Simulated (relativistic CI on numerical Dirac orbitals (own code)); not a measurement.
**Lv⁶⁶⁺: q coefficients and field-shift factors**

Calculated at this level of theory: Dirac-Coulomb-Breit CI, KLI orbitals optimised for each configuration, derivatives by finite differences, unscaled Slater integrals, QED left out (own radial code, finite nucleus).

Configuration list (outside the closed core [Ar] 3d10 4p6 4d10): 4s2 4f4, 4s2 4f3 5s, 4s2 4f2 5s2, 4s2 4f3 5p, 4s 4f5, 4f4 5s2. Levels of other configurations are missing.

With x = (α/α₀)² − 1 an excitation energy changes as ω = ω₀ + qx; K = 2q/ω₀ is the relative enhancement. Terms are leading LS components, so labels can repeat. The field-shift factor is F = δν/δ⟨r²⟩ for the transition from the lowest level.

Lowest level 4s2 4f4 3H_4.

```csv
Level,ω₀ (cm⁻¹),q (cm⁻¹),K,F (GHz/fm²)
4s2 4f4 3F_2,66943,-915.7,-0.0274,5.13
4s2 4f4 3P_0,217504,8508,0.0782,23.6
4s2 4f4 5I_5,382233,393900,2.06,199
4s2 4f4 5I_4,418201,388900,1.86,200
4s2 4f4 5F_1,437419,395000,1.81,204
4s2 4f4 3K_6,442508,391700,1.77,205
4s2 4f4 3L_7,447819,382700,1.71,203
4s2 4f4 3M_8,450803,376000,1.67,201
4s2 4f4 3G_3,454335,390500,1.72,204
4s2 4f4 5G_2,460364,392000,1.7,205
4s2 4f4 3F_3,470495,394300,1.68,207
4s2 4f4 3P_2,488486,397100,1.63,210
4s2 4f4 3I_5,511107,390300,1.53,211
4s2 4f4 3F_4,551452,389700,1.41,213
4s2 4f4 5D_1,587504,402100,1.37,221
4s2 4f4 3H_6,617764,392300,1.27,223
4s2 4f4 3G_4,622617,409200,1.31,229
4s2 4f4 3F_3,662137,408500,1.23,232
4s2 4f4 3H_5,662651,414000,1.25,235
4s2 4f4 5D_2,665715,413400,1.24,234
4s2 4f4 5I_6,797672,780500,1.96,399
4s2 4f4 5I_7,832800,781900,1.88,404
4s2 4f4 3M_8,844907,775400,1.84,403
```

At this charge energies of transitions that change n are usually good to better than 1 %, and those within a shell (Δn = 0) to a few per cent.
